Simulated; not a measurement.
All-electron atom: the hassium ion Hs3+ in [Hg] 5f14 6p5 6d4 7s1 7p1 (not the ground configuration). Method: Dirac Kohn-Sham, OLYP, spin-unpolarised, spherical densities, finite nucleus; open shells are shared between the two j in proportion to 2j + 1; Fermi nuclear charge, rms radius 5.97 fm (estimated from 0.836 A^(1/3) + 0.57 fm); computed with a radial shooting solver on a logarithmic mesh with Libxc functionals.

Unscreened Slater integrals over Kohn-Sham orbitals (hartree). Large and small components are both included. Empty in this configuration: 7d3/2.

integral,value
"F0(7p3/2,7p3/2)",0.28629
"F2(7p3/2,7p3/2)",0.15820
"F0(7p3/2,7p1/2)",0.30896
"G2(7p3/2,7p1/2)",0.14987
"F0(7p3/2,7s1/2)",0.32234
"G1(7p3/2,7s1/2)",0.15641
"F0(7p3/2,6d5/2)",0.34069
"F2(7p3/2,6d5/2)",0.13025
"G1(7p3/2,6d5/2)",0.057009
"G3(7p3/2,6d5/2)",0.048498
"F0(7p3/2,7d3/2)",0.23429
"F2(7p3/2,7d3/2)",0.11424
"G1(7p3/2,7d3/2)",0.11600
"G3(7p3/2,7d3/2)",0.074905
"F0(7p1/2,7p1/2)",0.34203
"F0(7p1/2,7s1/2)",0.36295
"G1(7p1/2,7s1/2)",0.24578
"F0(7p1/2,6d5/2)",0.39268
"G3(7p1/2,6d5/2)",0.094387
"F0(7p1/2,7d3/2)",0.24370
"G1(7p1/2,7d3/2)",0.066307
"F0(7s1/2,7s1/2)",0.39006
"F0(7s1/2,6d5/2)",0.43176
"G2(7s1/2,6d5/2)",0.15628
"F0(7s1/2,7d3/2)",0.24919
"G2(7s1/2,7d3/2)",0.031429
"F0(6d5/2,6d5/2)",0.50909
"F2(6d5/2,6d5/2)",0.27555
"F4(6d5/2,6d5/2)",0.18624
"F0(6d5/2,7d3/2)",0.25820
"F2(6d5/2,7d3/2)",0.069685
"G2(6d5/2,7d3/2)",0.018868
"G4(6d5/2,7d3/2)",0.016274
"F0(7d3/2,7d3/2)",0.20764
"F2(7d3/2,7d3/2)",0.11492

The run behind this took 0.31 s on one thread (processor not recorded).
